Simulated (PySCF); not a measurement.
## Spin states and ions at one geometry of Hg(NC)2

PySCF 2.14.0, RKS B3LYP, Hg def2-SVP with ECP60, N def2-SVP, C def2-SVP; non-relativistic Hamiltonian with scalar-relativistic core potentials where named; density fitting; no spin-orbit coupling; singlets restricted, open shells unrestricted. The geometry is relaxed for charge 0, singlet, vacuum:

```xyz
5

Hg    0.0000    0.0000    0.0000
N     0.0000    0.0000    1.9709
C     0.0000    0.0000    3.1519
N     0.0000    0.0000   -1.9709
C     0.0000    0.0000   -3.1519
```

Energies count from the relaxed state; an electron taken off or put on is at rest in vacuum. Charges and spins are Mulliken's.

Order these states by energy, lowest first.
A. charge 0, singlet, vacuum
B. charge -1, doublet, vacuum
C. charge +1, doublet, vacuum
D. charge 0, triplet, vacuum

A (0.00 eV), B (0.15 eV), D (5.71 eV), C (10.65 eV).

How do charge and spin on the first atom follow?


| state | spin squared | charge on Hg1 (e) | spin on Hg1 (e) | dipole about the centre of mass (D) |
| --- | --- | --- | --- | --- |
| charge 0, singlet, vacuum | 0.00 | 0.73 | 0.00 | 0.00 |
| charge 0, triplet, vacuum | 2.01 | 0.26 | 0.69 | 0.00 |
| charge +1, doublet, vacuum | 0.77 | 0.92 | -0.02 | 0.00 |
| charge -1, doublet, vacuum | 0.75 | 0.06 | 0.67 | 0.00 |

With an electron taken off (doublet) the charges change, summed by element, by Hg +0.19 e, N +0.14 e, C +0.67 e. The vertical ionisation energy is 10.65 eV, against −ε(HOMO) = 8.47 eV of the relaxed state. The level lies 2.2 eV too high, as is usual for semilocal functionals and global hybrids, which keep a self-interaction error.

With an electron put on (doublet) the charges change, summed by element, by Hg -0.67 e, N +0.11 e, C -0.44 e. The vertical electron affinity is -0.15 eV, against −ε(LUMO) = 1.98 eV of the relaxed state. The basis has no diffuse functions, which an added electron needs. The added electron's level lies above zero.

Open shells may have lower solutions than those found.

Run times: 5 timed runs behind this (inputs of 5 atoms) took 1.6 to 5.3 s of wall time each (median 2.6 s), on 2 threads of Arm Neoverse V2. The hosts were shared with other jobs, which can slow a run.
